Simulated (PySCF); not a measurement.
H2Ga (SMILES [GaH2+]), charge +1, singlet, geometry from GFN2-xTB (such geometries of metal compounds can be far from the true shape).

The PySCF input:
```python
from pyscf import gto, scf, dft

mol = gto.Mole()
mol.atom = '''
    Ga    0.00000000    0.00000000    0.00000000
    H    -0.00000000   -0.00000000   -1.56355402
    H     0.00000000    0.00000000    1.56355402
'''
mol.basis = 'aug-cc-pvdz'
mol.charge = 1
mol.verbose = 4
mol.build()

mf = dft.RKS(mol)
mf.xc = 'pbe0'
mf.kernel()
```

**Question.** What does this run give for the number of basis functions, Mulliken (on the basis functions themselves) charges in atom order?

**Answer.** 
| Item | Result |
|---|---|
| number of basis functions | 54 |
| Mulliken (on the basis functions themselves) charges in atom order | Ga1 0.33, H2 0.34, H3 0.34 |
